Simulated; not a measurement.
Task: All-electron atom: Sg I in [Rn] 5f14 6d4 7s2. Calculated with a radial shooting solver on a logarithmic mesh with Libxc functionals: scalar-relativistic Kohn-Sham, PBE, spin-unpolarised, spherical densities, finite nucleus; Fermi nuclear charge, rms radius 5.97 fm (estimated from 0.836 A^(1/3) + 0.57 fm). Some entries of the table are withheld. Estimate them.

orbital,occ.,eigenvalue (hartree),<r^2> (bohr^2)
1s,2,-6089.385,0.0001702
2s,2,-1207.021,0.002493
2p,6,-940.8698,0.002455
3s,2,-318.1847,(1)
3p,6,-246.5140,0.01853
3d,10,-197.7038,(2)
4s,2,-87.76827,0.07227
4p,6,-64.51214,0.08872
4d,10,-45.91017,0.09568
4f,14,-27.84957,0.08818
5s,2,-21.26974,0.2862
5p,6,-13.67265,0.3767
5d,10,-7.10312,0.4963
6s,2,-3.32739,1.303
6p,6,-1.48203,2.115
5f,14,-1.09254,0.8833
7s,2,-0.25155,10.21
6d,4,-0.13535,6.765

Result: 
(1) 3s <r^2> (bohr^2): 0.01609
(2) 3d <r^2> (bohr^2): 0.01569

Run time: the run behind this took 0.18 s of wall time on one thread (processor not recorded).
